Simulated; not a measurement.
Results of a calculation; reference values are marked as such.
Question: Species: Bk+. Configuration: [Rn] 5f6 7s1 7p3 (not the ground configuration). Code: a radial shooting solver on a logarithmic mesh with Libxc functionals. Model: Dirac Kohn-Sham, PBE, spin-unpolarised, spherical densities, finite nucleus; open shells fill j = l - 1/2 first; Fermi nuclear charge, rms radius 5.82 fm (estimated from 0.836 A^(1/3) + 0.57 fm). Some entries of the table are withheld. Estimate them.

| orbital | occ. | eigenvalue (eV) | <r^2> (bohr^2) | <1/r> (bohr^-1) |
|---|---|---|---|---|
| 1s1/2 | 2 | -131728.3 | (1) | 135.0 |
| 2s1/2 | 2 | -25134.59 | 0.003282 | 34.58 |
| 2p1/2 | 2 | -24314.75 | 0.002229 | 34.60 |
| 2p3/2 | 4 | -19318.92 | 0.003388 | 24.24 |
| 3s1/2 | 2 | -6474.390 | 0.02127 | 12.50 |
| 3p1/2 | 2 | (2) | 0.01898 | 12.43 |
| 3p3/2 | 4 | (3) | 0.02503 | 9.677 |
| 3d3/2 | 4 | -4320.657 | 0.01865 | 9.581 |
| 3d5/2 | 6 | -4091.345 | 0.02024 | 9.058 |
| 4s1/2 | 2 | -1721.997 | 0.09751 | 5.367 |
| 4p1/2 | 2 | (4) | 0.09650 | 5.262 |
| 4p3/2 | 4 | (5) | 0.1228 | 4.319 |
| 4d3/2 | 4 | -953.1009 | (6) | 4.144 |
| 4d5/2 | 6 | -896.7471 | (7) | 3.960 |
| 4f5/2 | 6 | -527.7384 | 0.1185 | 3.713 |
| 4f7/2 | 8 | -512.4017 | 0.1223 | 3.644 |
| 5s1/2 | 2 | -413.9581 | (8) | 2.422 |
| 5p1/2 | 2 | -342.4358 | 0.4332 | 2.312 |
| 5p3/2 | 4 | -263.5668 | 0.5500 | 1.957 |
| 5d3/2 | 4 | -158.1476 | 0.6703 | 1.743 |
| 5d5/2 | 6 | -146.2746 | 0.7175 | 1.672 |
| 6s1/2 | 2 | -79.3799 | 1.846 | (9) |
| 6p1/2 | 2 | -57.0339 | 2.223 | 0.9458 |
| 6p3/2 | 4 | -42.5510 | 2.940 | 0.8007 |
| 5f5/2 | 6 | -31.4352 | 1.382 | 1.213 |
| 5f7/2 | 0 | -29.6781 | 1.446 | 1.186 |
| 7s1/2 | 1 | -15.1734 | 10.31 | 0.4176 |
| 7p1/2 | 2 | -10.2385 | 14.21 | 0.3526 |
| 7p3/2 | 1 | -8.2738 | 18.37 | 0.3076 |

Answer: 
(1) 1s1/2 <r^2> (bohr^2): 0.0002249
(2) 3p1/2 eigenvalue (eV): -6092.887
(3) 3p3/2 eigenvalue (eV): -4925.895
(4) 4p1/2 eigenvalue (eV): -1545.736
(5) 4p3/2 eigenvalue (eV): -1233.347
(6) 4d3/2 <r^2> (bohr^2): 0.1204
(7) 4d5/2 <r^2> (bohr^2): 0.1286
(8) 5s1/2 <r^2> (bohr^2): 0.4045
(9) 6s1/2 <1/r> (bohr^-1): 1.048

Cost: the run behind this took 0.27 s of wall time on one thread (processor not recorded).
